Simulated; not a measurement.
Cost and result up the ladder for Cu(CNMe)F (C₂H₃CuFN) (8 atoms). Total charge 0; singlet. Geometry: PBE-D4/def2-SVP.

```xyz
8

Cu    1.790   -2.003   -0.280
C     0.615   -0.687   -0.097
N    -0.167    0.194    0.029
C    -1.104    1.235    0.172
H    -1.037    1.936   -0.686
H    -0.912    1.803    1.106
H    -2.134    0.826    0.214
F     2.950   -3.303   -0.459
```

The program on 4 threads of Arm Neoverse V1 on a shared host. Times are rough, and most runs start from the orbitals of an earlier one. ωB97X-V/def2-TZVP serves as the yardstick here, not as an exact answer. Differences are given only for rows in sets of like size (and for xTB, whose basis is part of the method), since another set adds its own error. Binding counts from free atoms at the same level (Cu doublet, C triplet, N quartet, H doublet, F doublet; other spins of the atoms weren't run), without zero-point energy or a counterpoise term.

The 6-31G sets use Cartesian d functions. LC-ωPBE has ω = 0.4 bohr⁻¹. B3LYP takes the VWN-RPA correlation.

| level | functions | wall time | binding energy per atom (eV) | difference from ωB97X-V/def2-TZVP (eV) |
| --- | --- | --- | --- | --- |
| HF/6-31G | 71 | 0.35 s | 2.64 | – |
| PBE-D4/def2-SVP | 102 | 0.8 s | 4.28 | – |
| LDA (SPW92)/def2-TZVP | 187 | 0.95 s | 4.74 | 0.73 |
| B3LYP-D4/6-31G | 71 | 0.95 s | 4.10 | – |
| PBE0-D4/def2-SVP | 102 | 1.1 s | 4.07 | – |
| HF/def2-TZVP | 187 | 1.4 s | 2.62 | -1.39 |
| PBE-D4/def2-TZVP | 187 | 1.6 s | 4.20 | 0.19 |
| LC-ωPBE/def2-TZVP | 187 | 1.9 s | 4.03 | 0.02 |
| PBE0-D4/def2-TZVP | 187 | 2.4 s | 4.01 | -0.01 |
| BHLYP-D4/def2-TZVP | 187 | 2.5 s | 3.77 | -0.24 |
| PBE0-D4/def2-TZVPD | 226 | 3 s | 4.02 | 0.00 |
| r2SCAN-D4/def2-TZVP (with forces) | 187 | 3.7 s | 4.06 | 0.04 |
| r2SCAN-D4/def2-TZVPD | 226 | 4.1 s | 4.07 | 0.05 |
| ωB97X-V/def2-TZVP | 187 | 6 s | 4.01 | 0.00 |
